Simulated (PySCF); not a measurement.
Constitutional and geometric isomers with formula C2H4N2. Isolated molecules, 0 K electronic values unless said otherwise. One relaxed conformer stands for each flexible species; it need not be the lowest. Strings in code marks are SMILES.

These are r2SCAN-D4/def2-TZVP in PySCF values and carry that method's errors. Excitations are Tamm–Dancoff values on a coarser integration grid. The basis has no diffuse functions, so Rydberg states are missing or too high.

```csv
species,S1–T1 gap (TDA) (eV),S1 oscillator strength,HOMO (eV),HOMO–LUMO gap (eV)
`[H]/N=C/N=C` (C–N–C–N torsion 52°),0.86,0.010,?,4.44
`CN=C=N`,?,0.001,-6.61,6.58
`C(NC)#N`,0.50,0.002,?,6.38
`N=C=CN`,0.60,0.003,-4.81,3.58
`[H]/N=C/C=N/[H]` (N–C–C–N torsion 180°),0.74,?,-6.78,?
`NC#CN`,0.42,?,-4.95,5.98
```

Fill in the missing entries.


- `[H]/N=C/N=C` (C–N–C–N torsion 52°), HOMO (eV): -6.66
- `CN=C=N`, S1–T1 gap (TDA) (eV): 1.15
- `C(NC)#N`, HOMO (eV): -6.44
- `[H]/N=C/C=N/[H]` (N–C–C–N torsion 180°), S1 oscillator strength: 0.003
- `[H]/N=C/C=N/[H]` (N–C–C–N torsion 180°), HOMO–LUMO gap (eV): 4.03
- `NC#CN`, S1 oscillator strength: 0.002
